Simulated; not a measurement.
The gradient vanishes at this geometry of [OH3]+.

```xyz
4

O      0.0000     0.0000     0.1759
H      0.9324     0.0000    -0.0586
H     -0.4662     0.8075    -0.0586
H     -0.4662    -0.8075    -0.0586
```
Charge +1, spin multiplicity 1.

Is this stationary point a minimum or a saddle point for Hartree-Fock/def2-TZVP, restricted? Give the evidence from the Hessian.

Minimum. Modes (cm⁻¹): 802, 1785, 1785, 3829, 3928, 3928.
